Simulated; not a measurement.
Valence configurations of the fermium ion Fm3+ (all share [Rn]). Method: scalar-relativistic Kohn-Sham, SCAN, spin-polarised, spherical densities, finite nucleus; open shells are filled with parallel spins first (spin-orbit coupling, left out, can overturn this in heavy ions); meta-GGA in the generalised Kohn-Sham scheme; Fermi nuclear charge, rms radius 5.89 fm (estimated from 0.836 A^(1/3) + 0.57 fm); computed with a radial shooting solver on a logarithmic mesh with Libxc functionals. Energies are relative to 5f11; eigenvalues in eV for spin up.

| valence | E (eV) | moment (Bohr magnetons) | e(5f) | e(6d) | e(7p) | e(7s) |
|---|---|---|---|---|---|---|
| 5f11 | 0.000 | 3 | -35.814 | - | - | - |
| 5f10.5 6d0.5 | 5.321 | 4 | -38.374 | -24.925 | - | - |
| 5f10 7p1 | 19.435 | 5 | -44.663 | - | -20.064 | - |
| 5f9 6d2 | 24.319 | 7 | -46.255 | -27.961 | - | - |
| 5f9.5 7s0.5 7p1 | 26.895 | 6 | -48.379 | - | -20.812 | -29.215 |
| 5f9 6d1.5 7p0.5 | 29.095 | 7 | -48.141 | -29.291 | -19.631 | - |
| 5f9 6d1 7s0.5 7p0.5 | 29.629 | 7 | -49.210 | -30.075 | -20.168 | -29.029 |

NIST lists [Rn] 5f11 as the ground configuration; this level of theory agrees among the configurations tried. The energies are those of spherical high-spin densities, not of single terms. No valid solution was reached for [Rn] 5f9 7s2; [Rn] 5f10 7s1; [Rn] 5f9 7s1.5 7p0.5.

Timing: 10 timed runs behind this (3 unconverged or failed) lasted 0.41 to 1 s of wall time each (median 0.45 s), on one thread of Arm Neoverse N1. The hosts were shared with other jobs.
